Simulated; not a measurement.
Reaction (substitution at a C–S bond): `CSC(=N)BO` + NH₃ → `N=C(N)BO` + CH₃SH

Isolated molecules relaxed with PBE0-D4/def2-TZVP; ΔE leaves out vibrations. CCSD(T)/CBS adds triple-zeta CCSD(T) − MP2 to the extrapolated MP2 energy (def2 sets, frozen cores). This one scheme is used for every species. Functionals use def2-TZVPP. B3LYP here is the variant with VWN-RPA as its local correlation; programs differ in this. Each species was taken in one conformer, which may not be the lowest.

```
         level  ΔE (kJ/mol)  difference from CCSD(T)/CBS
       PBE0-D4          7.0                         -4.6
      B3LYP-D4          5.3                         -6.3
       ωB97M-V          4.8                         -6.8
        r2SCAN          9.0                         -2.6
          PBE0          2.5                         -9.1
         B3LYP         -2.6                        -14.2
MP2/def2-TZVPP         13.6                          2.0
MP2/def2-QZVPP         14.9                          3.3
 MP2/CBS(def2)         16.1                          4.5
CCSD/CBS(def2)          4.9                         -6.7
   CCSD(T)/CBS         11.6                            0
```

Largest T1 diagnostic among the species: 0.015.

In def2-TZVPP, CCSD(T) changes the Hartree–Fock value by +31.7 kJ/mol (the triples alone add +6.8 kJ/mol) and MP2 changes it by +36.1 kJ/mol. From PBE to PBE0 (25 % exact exchange), in def2-TZVPP and without D4, ΔE moves by −6.4 kJ/mol. The D4 term adds +7.9 kJ/mol with B3LYP and +4.4 kJ/mol with PBE0; it sums over pairs of atoms, weighted by their polarisabilities, and B3LYP, whose exchange is more repulsive, gets the larger term.

CCSD(T)/CBS has its own doubt, a few kJ/mol and more with outer-core shells, so smaller differences from it don't rank the levels.

Wall-clock times of runs on species here (4 to 12 atoms): B97M-V/def2-TZVPP single point (3 runs), 0.9 to 8 s each on 2 to 4 threads; CCSD(T)/def2-TZVPP single point (4 runs), 1.4 s to 2.9 min each on 2 to 4 threads, plus one NVIDIA H100 GPU for one of the runs; PBE0-D4/def2-TZVP vibrational analysis (3 runs), 7.5 s to 3.8 min each on 2 to 4 threads; MP2/def2-QZVPP single point, 34 s on 4 threads. They ran on various AMD EPYC and Intel Xeon processors. The hosts and some GPUs were shared, so the times are rough. The program was a development build.
